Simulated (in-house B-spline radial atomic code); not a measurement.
Inner levels of californium as electrons are removed. A shift is the extra binding of the orbital against the neutral atom ([Rn] 5f10 7s2). The density at the nucleus is averaged over the nuclear charge. Computed with an all-electron radial atomic-structure program (B-spline basis): Dirac-Hartree-Fock, average of the configuration, finite nuclei.

```
  ion  configuration  shift of 1s1/2 (eV)  radius of 1s1/2 (bohr)  Σ<r²> (bohr²)  change of density at nucleus (bohr⁻³)
Cf90+   [He] 2s2 2p4              11095.3                0.012373       0.017506                                -458275
Cf91+   [He] 2s2 2p3              11804.2                0.012366       0.014629                                -472438
Cf92+   [He] 2s2 2p2                12519                0.012358       0.011812                                -487028
Cf93+   [He] 2s2 2p1              13239.6                0.012351      0.0090512                                -502056
Cf94+       [He] 2s2              13966.1                0.012344       0.006347                                -517530
Cf95+       [He] 2s1              14655.9                0.012343      0.0033678                           -1.18395e+06
Cf96+            1s2              15350.1                0.012337     0.00043102                           -1.86084e+06
Cf97+            1s1              17481.8                0.012272     0.00021321                           -5.33211e+06
```

Timing: 9 timed runs behind this needed 0.13 to 2.6 s of wall time each (median 0.25 s), on one thread (processor not recorded).
